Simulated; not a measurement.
Consider the isomerisation: `I[SiH2]C1=NC1` → `C=C1N[SiH]1I`.

Program: an electronic-structure code. Geometries: PBE0-D4/def2-TZVP. ΔE: electronic, gas phase. CCSD(T)/CBS is the MP2 limit (def2-TZVPP, def2-QZVPP) plus CCSD(T) − MP2 in def2-TZVPP, frozen cores. Functionals use def2-TZVPP. B3LYP here is the variant with VWN-RPA as its local correlation; programs differ in this. def2 core potentials past Kr. For I outer-core shells are correlated without core-valence functions, which leaves a few kJ/mol of doubt a bond. One conformer a species, not always the lowest.

Task: Is it downhill or uphill in electronic energy at CCSD(T)/CBS, and by how much? (An estimate is asked.)

Result: The calculation gave: Downhill: ΔE = -57.7 kJ/mol.

Task: What do these levels give: B3LYP-D4, PBE, CCSD/def2-TZVPP, CCSD(T)/def2-TZVPP, HF/def2-QZVPP, MP2/def2-QZVPP? (Best estimate.)

Result: Computed: B3LYP-D4 -65.8, PBE -67.9, CCSD/def2-TZVPP -49.3, CCSD(T)/def2-TZVPP -50.1, HF/def2-QZVPP -44.2, MP2/def2-QZVPP -58.4 kJ/mol.

Largest T1 diagnostic among the species: 0.012.

In def2-TZVPP, CCSD(T) changes the Hartree–Fock value by −7.1 kJ/mol (the triples alone add −0.9 kJ/mol) and MP2 changes it by −10.6 kJ/mol.

Wall-clock times of runs on species here (9 atoms): PBE0-D4/def2-TZVPP single point (2 runs), 2.5 to 3.7 s each; CCSD(T)/def2-TZVPP single point (2 runs), 2 to 3.7 min each. They ran on 4 threads of Arm Neoverse V1 or Intel Xeon Platinum 8488C. The hosts were shared with other jobs. The program was a development build.
